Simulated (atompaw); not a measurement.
Building the PAW (atompaw) potential for berkelium (PBEsol, non-relativistic).

```json
{"Element": "berkelium", "Generator": "atompaw 4.2.0.5", "Type": "PAW", "Functional": "PBEsol", "Relativity": "non-relativistic", "Frozen core": "[Xe] 4f14 5d10", "Valence charge": "19", "Reference configuration": "5f9 6s2 6p6 6d1 7s1 7p0", "Partial waves": "6s (bound): rc 2.45 bohr; 7s (bound): rc 2.40 bohr; 6p (bound): rc 2.20 bohr; 7p (bound, empty): rc 3.00 bohr; 6d (bound): rc 0.80 bohr; 6d channel at 1.3 Ry: rc 0.80 bohr; 5f (bound): rc 1.35 bohr; 5f channel at 0.9 Ry: rc 1.35 bohr", "Local potential": "bessel scheme, radius 2.45 bohr", "Core correction": "smooth core density matched at 2.55 bohr", "Augmentation charge": "sinc compensation charge, radius 2.95 bohr; PAW radius 3.00 bohr; waves and projectors: custom rrkj vanderbiltortho"}
```

All-electron outer shells of the reference configuration (PBEsol, non-relativistic, ld1.x):

```
shell  level (eV)  outermost node (bohr)  outermost maximum (bohr)
   5p     -223.48                   0.40                      0.68
   5d     -124.15                   0.40                      0.72
   6s      -35.60                   0.81                      1.44
   6p      -20.55                   0.85                      1.57
   5f       -9.53                   0.39                      0.86
   7s       -2.72                   1.91                      4.21
   6d       -1.51                   0.97                      2.28
   7p       -1.00                   2.24                      5.54
```

Calculated quality:

```json
{
 "Cutoffs needed": "110 Ry and 180 Ry (the cutoffs (Ry, on a coarse ladder) from which the occupation-weighted sum of valence levels, in a spherical-Bessel basis at the reference potential, stays within 10 and 1 mRy of its value at 400 Ry)",
 "Ghost test": "no extra level below or beside the all-electron valence levels (s, p, d, f tested) (spherical-Bessel basis up to 400 Ry, 20 bohr box)",
 "Lowest eigenvalue of the overlap operator": "0.02 (p channel)",
 "Overlap eigenvalues printed by atompaw (projector basis)": "0.0239, 0.125, 0.825, 1.72, 34.6, 41.5, 65.4, 692",
 "Share of each valence orbital outside the PAW sphere": "6s 1 %, 7s 90 %, 6p 5 %, 7p 97 %, 6d 53 %, 5f 1 %"
}
```

Generation and tests took about 2.4 s on one core of a shared server CPU.
